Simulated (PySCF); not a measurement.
H3OSi, charge -1, singlet, geometry from GFN2-xTB (a state made from the parent by changing its charge), atoms displaced at random by about 0.02 Å a coordinate; B3LYP/def2-SV(P) run with PySCF.

Input for PySCF:
```python
from pyscf import gto, scf, dft
from pyscf.geomopt import geometric_solver

mol = gto.Mole()
mol.atom = '''
    O     1.102486    0.001929   -0.166172
    Si   -0.404780    0.003593    0.067541
    H    -1.092637    1.328578   -0.097517
    H    -0.881112   -0.447751    1.410375
    H    -1.218646   -0.872730   -0.887405
'''
mol.basis = 'def2-sv(p)'
mol.charge = -1
mol.spin = 0
mol.verbose = 3
mol.build()

def method(m):
    mf = dft.RKS(m)
    mf.xc = 'b3lyp'
    return mf

conv, mol_eq = geometric_solver.kernel(method(mol), maxsteps=100)
print('optimisation converged:', conv)
print(mol_eq.tostring(format='xyz'))
mf = method(mol_eq)
mf.kernel()
```

It wrote (shortened):

```
Custom engine selected.
Bonds will be generated from interatomic distances less than 1.20 times sum of covalent radii
15 internal coordinates being used (instead of 15 Cartesians)
Internal coordinate system (atoms numbered from 1):
Distance 1-2
Distance 2-3
Distance 2-4
Distance 2-5
Angle 1-2-3
Angle 1-2-4
Angle 1-2-5
Angle 3-2-4
Angle 3-2-5
Angle 4-2-5
Translation-X 1-5
Translation-Y 1-5
Translation-Z 1-5
Rotation-A 1-5
Rotation-B 1-5
Rotation-C 1-5
<class 'geometric.internal.Distance'> : 4
<class 'geometric.internal.Angle'> : 6
<class 'geometric.internal.TranslationX'> : 1
<class 'geometric.internal.TranslationY'> : 1
<class 'geometric.internal.TranslationZ'> : 1
<class 'geometric.internal.RotationA'> : 1
<class 'geometric.internal.RotationB'> : 1
<class 'geometric.internal.RotationC'> : 1
> ===== Optimization Info: ====
> Job type: Energy minimization
> Maximum number of optimization cycles: 100
> Initial / maximum trust radius (Angstrom): 0.100 / 0.300
> Convergence Criteria:
> Will converge when all 5 criteria are reached:
>  |Delta-E| < 1.00e-06
>  RMS-Grad  < 3.00e-04
>  Max-Grad  < 4.50e-04
>  RMS-Disp  < 1.20e-03
>  Max-Disp  < 1.80e-03
> === End Optimization Info ===

Geometry optimization cycle 1
Cartesian coordinates (Angstrom)
 Atom        New coordinates             dX        dY        dZ
   O   1.102486   0.001929  -0.166172    0.000000  0.000000  0.000000
  Si  -0.404780   0.003593   0.067541    0.000000  0.000000  0.000000
   H  -1.092637   1.328578  -0.097517    0.000000  0.000000  0.000000
   H  -0.881112  -0.447751   1.410375    0.000000  0.000000  0.000000
   H  -1.218646  -0.872730  -0.887405    0.000000  0.000000  0.000000

WARN: Mole.unit (angstrom) is changed to Bohr

converged SCF energy = -366.412121602172
--------------- RKS_Scanner gradients ---------------
         x                y                z
0 O    -0.0538673035     0.0003373120     0.0066100118
1 Si     0.0265442777     0.0032021629     0.0065287276
2 H     0.0106745696    -0.0121293784    -0.0002816168
3 H     0.0090176406     0.0047600946    -0.0146001287
4 H     0.0076388237     0.0038292483     0.0017660431
----------------------------------------------
cycle 1: E = -366.412121602  dE = -366.412  norm(grad) = 0.0660105
Step    0 : Gradient = 2.952e-02/5.427e-02 (rms/max) Energy = -366.4121216022
Hessian Eigenvalues: 5.00000e-02 5.00000e-02 5.00000e-02 ... 1.67751e-01 1.71023e-01 6.88792e-01

Geometry optimization cycle 2
Cartesian coordinates (Angstrom)
 Atom        New coordinates             dX        dY        dZ
   O   1.171686  -0.002137  -0.170565    0.069200 -0.004066 -0.004393
  Si  -0.380011   0.004121   0.047472    0.024769  0.000528 -0.020069
   H  -1.128931   1.355087  -0.093267   -0.036294  0.026509  0.004250
   H  -0.908618  -0.457351   1.427899   -0.027506 -0.009600  0.017524
   H  -1.249239  -0.886070  -0.885936   -0.030593 -0.013340  0.001469
converged SCF energy = -366.416829047692
--------------- RKS_Scanner gradients ---------------
         x                y                z
0 O    -0.0075510423    -0.0002261675     0.0015282074
1 Si     0.0071873936     0.0008496256    -0.0005313536
2 H     0.0000779537     0.0001812495     0.0000530876
3 H     0.0007413750     0.0000195248    -0.0003721330
4 H    -0.0004590196    -0.0008248080    -0.0006605325
----------------------------------------------
cycle 2: E = -366.416829048  dE = -0.00470745  norm(grad) = 0.0106829
Step    1 : Displace = 4.506e-02/6.956e-02 (rms/max) Trust = 1.000e-01 (=) Grad = 4.778e-03/7.707e-03 (rms/max) E (change) = -366.4168290477 (-4.707e-03) Quality = 1.039
Hessian Eigenvalues: 4.99998e-02 5.00000e-02 5.00000e-02 ... 1.69333e-01 1.74938e-01 6.22239e-01

Geometry optimization cycle 3
Cartesian coordinates (Angstrom)
 Atom        New coordinates             dX        dY        dZ
   O   1.178343  -0.000631  -0.176444    0.006657  0.001506 -0.005878
  Si  -0.379116   0.002070   0.048838    0.000895 -0.002050  0.001365
   H  -1.129968   1.351769  -0.094088   -0.001037 -0.003317 -0.000821
   H  -0.915255  -0.457588   1.429708   -0.006637 -0.000237  0.001810
   H  -1.248930  -0.881939  -0.883406    0.000309  0.004131  0.002530
converged SCF energy = -366.416899857869
--------------- RKS_Scanner gradients ---------------
         x                y                z
0 O    -0.0015724207     0.0000761622     0.0001059927
1 Si     0.0020302613    -0.0001155065     0.0001462092
2 H    -0.0001218187     0.0000760128    -0.0001524530
3 H    -0.0001355921    -0.0000389360     0.0001249648
4 H    -0.0002012387     0.0000014468    -0.0002053621
----------------------------------------------
cycle 3: E = -366.416899858  dE = -7.08102e-05  norm(grad) = 0.00260927
Step    2 : Displace = 5.854e-03/8.718e-03 (rms/max) Trust = 1.414e-01 (+) Grad = 1.167e-03/2.039e-03 (rms/max) E (change) = -366.4168998579 (-7.081e-05) Quality = 1.114
Hessian Eigenvalues: 4.99883e-02 5.00000e-02 5.00000e-02 ... 1.74670e-01 1.84331e-01 4.94863e-01

Geometry optimization cycle 4
Cartesian coordinates (Angstrom)
 Atom        New coordinates             dX        dY        dZ
   O   1.179408  -0.001151  -0.176556    0.001065 -0.000520 -0.000112
  Si  -0.380112   0.002566   0.047245   -0.000996  0.000496 -0.001593
   H  -1.130250   1.352445  -0.092835   -0.000282  0.000676  0.001253
   H  -0.915081  -0.457092   1.428146    0.000174  0.000495 -0.001562
   H  -1.248832  -0.883035  -0.882619    0.000099 -0.001096  0.000787
converged SCF energy = -366.416903950006
--------------- RKS_Scanner gradients ---------------
         x                y                z
0 O     0.0000041531    -0.0000212544     0.0000690843
1 Si     0.0001411433     0.0000017934    -0.0001643940
2 H    -0.0000751907     0.0000400595     0.0000314761
3 H    -0.0000310111    -0.0000165446     0.0000306120
4 H    -0.0000408454    -0.0000048290     0.0000519838
----------------------------------------------
cycle 4: E = -366.41690395  dE = -4.09214e-06  norm(grad) = 0.000258858
Step    3 : Displace = 1.509e-03/1.736e-03 (rms/max) Trust = 2.000e-01 (+) Grad = 1.158e-04/2.167e-04 (rms/max) E (change) = -366.4169039500 (-4.092e-06) Quality = 0.948
Hessian Eigenvalues: 4.98001e-02 5.00000e-02 5.00000e-02 ... 1.72063e-01 2.04409e-01 4.82822e-01

Geometry optimization cycle 5
Cartesian coordinates (Angstrom)
 Atom        New coordinates             dX        dY        dZ
   O   1.179108  -0.001015  -0.177246   -0.000300  0.000136 -0.000690
  Si  -0.380337   0.002469   0.047396   -0.000225 -0.000097  0.000151
   H  -1.129924   1.352368  -0.093101    0.000327 -0.000077 -0.000266
   H  -0.914955  -0.457081   1.428323    0.000126  0.000012  0.000177
   H  -1.248669  -0.882967  -0.882984    0.000163  0.000068 -0.000365
converged SCF energy = -366.416904110466
--------------- RKS_Scanner gradients ---------------
         x                y                z
0 O     0.0000178888     0.0000018103     0.0000063663
1 Si     0.0000063234    -0.0000127073    -0.0000106360
2 H    -0.0000106613     0.0000070483    -0.0000000293
3 H    -0.0000150341    -0.0000048038     0.0000156438
4 H     0.0000001191     0.0000078697     0.0000076747
----------------------------------------------
cycle 5: E = -366.41690411  dE = -1.6046e-07  norm(grad) = 3.81631e-05
Step    4 : Displace = 3.914e-04/4.489e-04 (rms/max) Trust = 2.828e-01 (+) Grad = 1.707e-05/2.222e-05 (rms/max) E (change) = -366.4169041105 (-1.605e-07) Quality = 1.003
Hessian Eigenvalues: 4.98001e-02 5.00000e-02 5.00000e-02 ... 1.72063e-01 2.04409e-01 4.82822e-01
Converged! =D

optimisation converged: True
5
XYZ from PySCF
O           1.17910768       -0.00101529       -0.17724610
Si         -0.38033704        0.00246911        0.04739599
H          -1.12992351        1.35236798       -0.09310088
H          -0.91495494       -0.45708069        1.42832324
H          -1.24866879       -0.88296683       -0.88298445
converged SCF energy = -366.416904110473
```
